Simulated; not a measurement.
`BC[SiH2]CF` + `OC[AsH2]` → `B[AsH]CO` + `C[SiH2]CF`  (ligand exchange at a B–C bond)

Computed with an electronic-structure code on PBE0-D4/def2-TZVP structures; ΔE is electronic, products minus reactants. CBS: MP2 limit from def2 TZ/QZ plus the TZ coupled-cluster correction, frozen cores. Functionals use def2-TZVPP. For As outer-core shells are correlated without core-valence functions, which leaves a few kJ/mol of doubt a bond. Scalar relativity is left out up to krypton. One conformer a species, not always the lowest.

(1) Is it downhill or uphill in electronic energy at CCSD(T)/CBS, and by how much? (Best estimate.)

(2) What do these levels give: ωB97X-V, PBE, r2SCAN, RPA@PBE/def2-TZVPP, HF/CBS(def2), CCSD/CBS(def2)? (An estimate is asked.)

Largest T1 diagnostic among the species: 0.013.

Answers

(1) The calculation gave: Downhill: ΔE = -0.09 eV.

(2) The calculation gave: ωB97X-V -0.06, PBE -0.05, r2SCAN -0.05, RPA@PBE/def2-TZVPP -0.07, HF/CBS(def2) -0.06, CCSD/CBS(def2) -0.09 eV.

At CCSD(T), def2-SVP lies +0.06 eV from the extrapolated value and def2-TZVPP +0.00 eV. Leaving LDA and LC-ωPBE aside and taking each functional with its dispersion term where it has one, the values, not all of them listed here, spread over 0.06 eV, from PBE-QIDH to ωB97M-V.

Wall-clock times of runs on species here (8 to 13 atoms): LC-wPBE/def2-TZVPP single point (4 runs), 2.2 to 3.6 s each; CCSD(T)/def2-TZVPP single point (4 runs), 73 s to 8.8 min each. They ran on 2 to 4 threads of Arm Neoverse V1 or Arm Neoverse V2 (where recorded). Some hosts were shared, so the times are rough. The program was a development build.
